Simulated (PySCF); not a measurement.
# HF beside CCSD(T) along the second period: bonds to At

HF and CCSD(T) in PySCF with def2-SVPD on every atom (core potentials on At), for the lowest determinant that a PBE0 search found; no spin–orbit coupling.

| molecule | state (unpaired electrons) | HF Re (Å) | HF ωe (cm⁻¹) | HF De (eV) | CCSD(T) Re (Å) | CCSD(T) ωe (cm⁻¹) | CCSD(T) De (eV) |
| --- | --- | --- | --- | --- | --- | --- | --- |
| LiAt | singlet (closed shell) | 2.516 | 455 | 2.61 | ? | ? | ? |
| BeAt | doublet (σ ↑) | 2.324 | 550 | 1.99 | 2.338 | 530 | 1.79 |
| BAt | singlet (closed shell) | 2.255 | 529 | 1.85 | 2.250 | 527 | 3.14 |
| AtN | triplet (π ↑↑) | 2.152 | 574 | -0.70 | 2.160 | 492 | 1.21 |
| AtF | singlet (closed shell) | 2.011 | 634 | 0.68 | 2.060 | 563 | 2.67 |

(1) Estimate the CCSD(T) values of LiAt by adding the mean shift from HF to CCSD(T) of the other rows, and compare with the calculation.

(2) What are the mean differences of HF from CCSD(T) over the whole series?

In a basis of this size CCSD(T) is itself not converged; it tends to give bonds that are too long and too weak.

Correlated steps freeze the inner cores (4 to 5 orbitals); shallow outer-core shells are correlated. UHF and ROHF references stand side by side, which adds small steps between rows. Correlated levels converge slowly with the basis: in double zeta they bind strong bonds too weakly, by up to about 1 eV, and carry superposition errors of some tenths. Spin–orbit coupling is left out, which matters for elements this heavy, above all for dissociation energies. Where the molecule has an RHF reference, its open-shell atoms are computed with UHF. The CCSD T1 diagnostic is raised in BAt, a sign that a single reference may not be enough there. A negative De means that the minimum lies above the separated atoms at that level. States were picked by a PBE0 search and need not be the measured ground states.

Answers

(1) The mean shifts are +1.7 pm, -44 cm⁻¹ and +1.25 eV, which give 2.533 Å, 411 cm⁻¹ and 3.86 eV. CCSD(T)/def2-SVPD gives Re = 2.529 Å, ωe = 443 cm⁻¹, De = 3.31 eV.

(2) Re -1.6 pm, ωe +37 cm⁻¹, De -1.14 eV.
